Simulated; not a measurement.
Two structures of CH5BFNS, closed shell, reached by relaxing down either side of one saddle point (PBE0-D4/def2-TZVP). Energies are electronic, without zero-point energy. Program: an electronic-structure code. Basis: def2-TZVPP and def2-QZVPP. Cores are frozen in the correlated methods. Extrapolation: Hartree–Fock as exp(−7.88 √X), correlation as X^−2.97. First:

```json
{"atom": "B1", "x (Å)": "-0.3680", "y (Å)": "0.0156", "z (Å)": "-0.9013"}
{"atom": "S2", "x (Å)": "0.0808", "y (Å)": "-0.3716", "z (Å)": "-2.6309"}
{"atom": "N3", "x (Å)": "0.5434", "y (Å)": "-0.1789", "z (Å)": "0.1337"}
{"atom": "C4", "x (Å)": "0.3013", "y (Å)": "0.0910", "z (Å)": "1.5325"}
{"atom": "H5", "x (Å)": "1.4587", "y (Å)": "-0.5371", "z (Å)": "-0.0808"}
{"atom": "F6", "x (Å)": "-1.5912", "y (Å)": "0.4918", "z (Å)": "-0.6323"}
{"atom": "H7", "x (Å)": "-1.1070", "y (Å)": "-0.0096", "z (Å)": "-3.1370"}
{"atom": "H8", "x (Å)": "0.4002", "y (Å)": "-0.8144", "z (Å)": "2.1387"}
{"atom": "H9", "x (Å)": "-0.7122", "y (Å)": "0.4703", "z (Å)": "1.6553"}
{"atom": "H10", "x (Å)": "0.9942", "y (Å)": "0.8429", "z (Å)": "1.9220"}
```

Second:

```
10
angstrom
B -1.6670 0.5051 0.0218
S 0.4599 -0.9987 -2.0931
N -0.6891 0.3437 0.7582
C 0.4091 0.1153 1.6030
H 0.9633 0.2048 -1.7860
F -2.6998 0.6963 -0.7389
H 1.0676 -1.0181 -3.2903
H 1.1006 -0.6120 1.1652
H 0.0879 -0.2751 2.5736
H 0.9676 1.0387 1.7865
```

Task: Which bonds change from the first to the second?

Result: CH₅BFNS ([CH3][NH][B]([F])[SH]) → CH₃BFN ([CH3][N][B][F]) + H₂S; bonds formed: S2–H5; bonds broken: B1–S2, N3–H5.

Task: Give the saddle point's structure and its height above each. (To be estimated.)

Result: The calculation gives: 288.1 kJ/mol above the first and 52.9 kJ/mol above the second (CCSD(T) at an estimated basis limit (MP2 extrapolated from triple and quadruple zeta, plus CCSD(T) − MP2 in triple zeta)).
| atom | x (Å) | y (Å) | z (Å) |
| --- | --- | --- | --- |
| B1 | -0.7654 | -0.1179 | -0.5642 |
| S2 | -0.0238 | -0.7381 | -2.3560 |
| N3 | 0.3064 | -0.1398 | 0.2199 |
| C4 | 0.3338 | 0.1747 | 1.6229 |
| H5 | 1.0162 | -0.5519 | -1.4426 |
| F6 | -2.0737 | 0.1366 | -0.5694 |
| H7 | 0.1183 | 0.4549 | -2.9648 |
| H8 | 0.7269 | -0.6719 | 2.1966 |
| H9 | -0.6458 | 0.4348 | 2.0459 |
| H10 | 1.0072 | 1.0185 | 1.8115 |

T1 diagnostic: at most 0.014.

Labels in which every atom is bracketed show which atoms are joined, not bond orders.

For scale, one of the runs: CCSD(T)/def2-TZVPP, 236 basis functions, launched by `dft run in.yaml --threads 4 --pin off --events-out ev --progress --plain --max-ram 9574MiB`. Time: 110 s of wall clock on 4 CPU threads of an Arm Neoverse V1; the host was shared. Peak host memory: 4.5 GiB.
